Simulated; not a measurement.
The bohrium ion Bh3+, configuration [Rn] 5f14 6d4 (the NIST ground configuration).

All-electron calculation, scalar-relativistic Kohn-Sham, AM05, spin-polarised, spherical densities, finite nucleus; open shells are filled with parallel spins first (spin-orbit coupling, left out, can overturn this in heavy ions); Fermi nuclear charge, rms radius 5.97 fm (estimated from 0.836 A^(1/3) + 0.57 fm). Program: a radial shooting solver on a logarithmic mesh with Libxc functionals.

Energy parts (Ry):
part                        energy
total                  -82919.2029
kinetic                105717.5997
electron-nucleus      -217205.8275
Hartree                 29781.9075
exchange-correlation    -1212.8826

Orbitals (lengths in bohr, moments of r in powers of bohr):
| orbital | occ. | eigenvalue (Ry) | <r^4> | <1/r> |
|---|---|---|---|---|
| 1s up | 1 | -12478.52 | 8.323e-08 | 166.7 |
| 1s down | 1 | -12478.52 | 8.323e-08 | 166.7 |
| 2s up | 1 | -2486.046 | 0.00001046 | 39.39 |
| 2s down | 1 | -2486.038 | 0.00001046 | 39.39 |
| 2p up | 3 | -1928.081 | 0.00001161 | 29.46 |
| 2p down | 3 | -1928.074 | 0.00001161 | 29.46 |
| 3s up | 1 | -658.7524 | 0.0003697 | 14.20 |
| 3s down | 1 | -658.7491 | 0.0003697 | 14.20 |
| 3p up | 3 | -508.7690 | 0.0005124 | 11.50 |
| 3p down | 3 | -508.7657 | 0.0005124 | 11.50 |
| 3d up | 5 | -408.4301 | 0.0004077 | 10.43 |
| 3d down | 5 | -408.4245 | 0.0004077 | 10.43 |
| 4s up | 1 | -184.2436 | 0.006986 | 6.227 |
| 4s down | 1 | -184.2372 | 0.006986 | 6.227 |
| 4p up | 3 | -135.5950 | 0.01079 | 5.189 |
| 4p down | 3 | -135.5888 | 0.01079 | 5.189 |
| 4d up | 5 | -97.38542 | 0.01314 | 4.660 |
| 4d down | 5 | -97.37817 | 0.01313 | 4.660 |
| 4f up | 7 | -60.52326 | 0.01240 | 4.313 |
| 4f down | 7 | -60.51647 | 0.01240 | 4.313 |
| 5s up | 1 | -46.79173 | 0.1054 | 2.931 |
| 5s down | 1 | -46.77729 | 0.1055 | 2.931 |
| 5p up | 3 | -30.79558 | 0.1873 | 2.436 |
| 5p down | 3 | -30.78296 | 0.1872 | 2.436 |
| 5d up | 5 | -17.21417 | 0.3385 | 2.064 |
| 5d down | 5 | -17.20107 | 0.3371 | 2.065 |
| 5f up | 7 | -4.78626 | 1.204 | 1.573 |
| 5f down | 7 | -4.74982 | 1.143 | 1.582 |
| 6s up | 1 | -9.31877 | 2.171 | 1.280 |
| 6s down | 1 | -9.24534 | 2.110 | 1.288 |
| 6p up | 3 | -5.37463 | 5.638 | 0.9826 |
| 6p down | 3 | -5.22765 | 5.401 | 0.9959 |
| 6d up | 4 | -2.35438 | 25.73 | 0.6686 |
| 6d down | 0 | -2.13817 | 28.01 | 0.6695 |
| 7s up | 0 | -2.36243 | 61.42 | 0.5206 |
| 7s down | 0 | -2.16583 | 71.32 | 0.5021 |
| 7p up | 0 | -1.55321 | 174.3 | 0.4001 |

The highest occupied level is 6d up at -32.033 eV. The configuration is held as typed, so some empty levels lie below it. The density falls to 0.001 e/bohr^3 at r = 3.62 bohr. Spin moment in Bohr magnetons: 4.

Cost: the calculation behind this took 0.38 s of wall time on one thread (processor not recorded).
